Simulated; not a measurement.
Results of a calculation; reference values are marked as such.
All-electron atom: Cd+ in [Kr] 4d10 5s1. Code: a radial shooting solver on a logarithmic mesh with Libxc functionals. Model: scalar-relativistic Kohn-Sham, HCTH/407, spin-unpolarised, spherical densities, point nucleus.

Unscreened Slater integrals over Kohn-Sham orbitals (cm^-1). Empty in this configuration: 5p.

\begin{tabular}{lr}
integral & value \\ \hline
F0(5s,5s) & 73878 \\
F0(5s,4d) & 91258 \\
G2(5s,4d) & 13857 \\
F0(5s,4p) & 94124 \\
G1(5s,4p) & 5413.2 \\
F0(5s,4s) & 94815 \\
G0(5s,4s) & 3561.5 \\
F0(5s,5p) & 63028 \\
G1(5s,5p) & 39175 \\
F0(4d,4d) & 158760 \\
F2(4d,4d) & 78470 \\
F4(4d,4d) & 51141 \\
F0(4d,4p) & 178270 \\
F2(4d,4p) & 87611 \\
G1(4d,4p) & 110350 \\
G3(4d,4p) & 67392 \\
F0(4d,4s) & 183830 \\
G2(4d,4s) & 81427 \\
F0(4d,5p) & 71607 \\
F2(4d,5p) & 17266 \\
G1(4d,5p) & 6770.5 \\
G3(4d,5p) & 5465.7 \\
F0(4p,4p) & 206110 \\
F2(4p,4p) & 107980 \\
F0(4p,4s) & 214660 \\
G1(4p,4s) & 145690 \\
F0(4p,5p) & 72965 \\
F2(4p,5p) & 12461 \\
G0(4p,5p) & 2174.5 \\
G2(4p,5p) & 2721.6 \\
F0(4s,4s) & 224480 \\
F0(4s,5p) & 73314 \\
G1(4s,5p) & 2950.2 \\
F0(5p,5p) & 56326 \\
F2(5p,5p) & 29847 \\
\end{tabular}

Cost: the run behind this took 0.22 s of wall time on one thread (processor not recorded).
